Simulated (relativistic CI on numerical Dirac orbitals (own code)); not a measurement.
Sensitivity of the levels of Ac LXXV to α and to the nuclear radius

Calculated at this level of theory: Dirac-Coulomb-Breit CI, separate exchange-only KLI orbitals for each configuration, derivatives by finite differences, unscaled Slater integrals, QED left out (own radial code, finite nucleus).

CI space (outside the closed core [Ne]): 3s²3p³, 3s²3p²3d, 3s3p⁴, 3s²3p3d², 3p⁵, 3s3p³3d, 3p³3d², 3s3p²3d². Levels of other configurations are missing.

With x = (α/α₀)² − 1 an excitation energy changes as ω = ω₀ + qx; K = 2q/ω₀ is the relative enhancement. Terms are leading LS components, so labels can repeat. The field-shift factor is F = δν/δ⟨r²⟩ for the transition from the lowest level.

Lowest level 3s²3p³ ²P°3/2.

```csv
Level,ω₀ (cm⁻¹),q (cm⁻¹),K,F (GHz/fm²)
3s²3p²3d ²D3/2,2381941,193300,0.162,97.9
3s²3p²3d ²D5/2,4064247,1.81e+06,0.89,162
3s²3p³ ⁴S°3/2,6927056,9.636e+06,2.78,-3650
3s²3p³ ²D°5/2,7042403,9.621e+06,2.73,-3670
3s²3p³ ²P°1/2,7203530,9.643e+06,2.68,-3660
3s3p⁴ ⁴P5/2,8916801,1.03e+07,2.31,-32800
3s3p⁴ ²P3/2,9161046,1.005e+07,2.19,-17700
3s3p⁴ ²S1/2,9224959,1.021e+07,2.21,-26400
3s²3p²3d ⁴F5/2,9266013,9.801e+06,2.12,-3910
3s²3p²3d ⁴D1/2,9307608,9.86e+06,2.12,-5960
3s²3p²3d ⁴D3/2,9330867,9.913e+06,2.12,-9760
3s²3p²3d ²G7/2,9389089,9.784e+06,2.08,-3520
3s²3p²3d ²D5/2,9719184,9.9e+06,2.04,-4950
```

At this charge energies of transitions that change n are usually good to better than 1 %, and those within a shell (Δn = 0) to a few per cent.
